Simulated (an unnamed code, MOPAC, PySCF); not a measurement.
Lewis adduct: BGeH5 (SMILES [BH2][GeH3]) (first 7 atoms) with H2O (SMILES O); geometry from B3LYP-D3(BJ)/def2-TZVP.
(charge 0, multiplicity 1):
```xyz
10

B      1.223     0.288     0.802
Ge    -0.619    -0.018    -0.129
H      2.033    -0.566     0.588
H      1.627     1.413     0.764
H     -0.564     0.027    -1.670
H     -1.246    -1.397     0.237
H     -1.707     1.010     0.294
O      0.941     0.081     2.477
H      0.570    -0.796     2.652
H      0.306     0.736     2.798
```

Counterpoise-corrected where a basis set is named; no monomer relaxation. Rows marked so take none.

Cores are frozen in the correlated methods. Filled d and f shells under p-block atoms count as core. CBS: X⁻³ extrapolation of the correlation energy, Hartree–Fock from the larger set. Rows in 3-21G, 6-31G*, STO-3G carry no dispersion term and start afresh at each structure (6-31G* with six Cartesian d functions); the Pople sets are all-electron and without relativity. MP2/6-31G* freezes PySCF's default core, which leaves 3d correlated. The state reached by PM3, PM6, PM7 isn't checked; PM7 holds dispersion and hydrogen-bond terms.

Codes used: unnamed code; MOPAC for PM3, PM6, PM7 (differences of heats of formation); PySCF for 3-21G rows, 6-31G* rows, STO-3G rows, the dispersion terms. Each number belongs to the level named beside it.

Other levels give for the interaction energy: PBE/def2-TZVPPD -26.45; B3LYP/def2-TZVPPD -22.42; B3LYP-D3(BJ)/def2-TZVPPD -24.79; wB97M-V/def2-TZVPPD -26.72; MP2/CBS(aug-cc-pVDZ, aug-cc-pVTZ) + ΔCCSD(T)/aug-cc-pVDZ -24.57 kcal/mol.

Question: What do these common cheap choices give for the same quantity: PM3, PM6, PM7, HF/STO-3G (no counterpoise), B3LYP/3-21G (no counterpoise), M06-2X/6-31G* (no counterpoise), MP2/6-31G*, MP2/6-31G* (no counterpoise)?

Answer: PM3 -44.35; PM6 -33.41; PM7 -28.73; HF/STO-3G (no counterpoise) -50.25; B3LYP/3-21G (no counterpoise) -47.44; M06-2X/6-31G* (no counterpoise) -32.56; MP2/6-31G* -23.37; MP2/6-31G* (no counterpoise) -30.70 kcal/mol. They span -50.25 to -23.37 kcal/mol.
